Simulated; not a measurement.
# Strength of the C–C bond: C3H9AlO → Al(CH2)(CH3)(OH) + CH3

Species: C3H9AlO `C[CH2][Al]([CH3])[OH]`, singlet; Al(CH2)(CH3)(OH), doublet; CH3 (methyl radical) `[CH3]`, doublet. 

Shapes, held fixed at every level: PBE0-D4/def2-TZVP. Flexible molecules stand in one conformer, not always the lowest. Programs: an electronic-structure code. The zero-point and thermal change to 298 K, harmonic and unscaled (PBE0-D4/def2-TZVP), is -24.8 kJ/mol.

```tsv
level	kind	ΔH(298 K) (kJ/mol)	less CCSD(T)/CBS estimate	core time (sum over the molecules)
PBE-D4/def2-TZVPP	GGA	+347.1	+4.3	21 s
B3LYP-D4/def2-TZVPP	global hybrid	+325.0	-17.8	35 s
r2SCAN0-D4/def2-TZVPP	global hybrid	+309.0	-33.8	44 s
wB97M-V/def2-TZVPP	range-separated hybrid	+346.5	+3.7	87 s
MP2/def2-SVP	perturbation theory	+353.9	+11.1	–
CCSD/def2-SVP	coupled cluster or CI	+328.7	-14.1	–
CCSD(T)/def2-TZVPP	coupled cluster or CI	+334.3	-8.5	23 min
CCSD(T)/CBS estimate	coupled cluster or CI	+342.8	0.0	27 min
```

The highest level, CCSD(T)/CBS estimate, gives ΔH(298 K) = +342.8 kJ/mol; the levels span +309.0 to +353.9. The column of differences is taken from that level and isn't an error. No measured value is set beside it here. Open shells run unrestricted unless RO is named. The CBS estimate extrapolates MP2 from def2-TZVPP and def2-QZVPP and adds CCSD(T) − MP2 in the triple-zeta set, cores frozen. Core time is wall time times threads, on shared x86 and Arm servers, and rough.

Timing: 21 of the runs behind this (inputs of 4 to 14 atoms) took 0.4 s to 3.7 min of wall time each (median 3.9 s), on 2 to 4 threads (processor not recorded). Among them: PBE-D4/def2-TZVPP single point (3 runs), 0.45 to 3.1 s each; CCSD(T)/def2-TZVPP single point (3 runs), 1.1 s to 3.7 min each. Each time covers all that its run computed. The program was a development build.
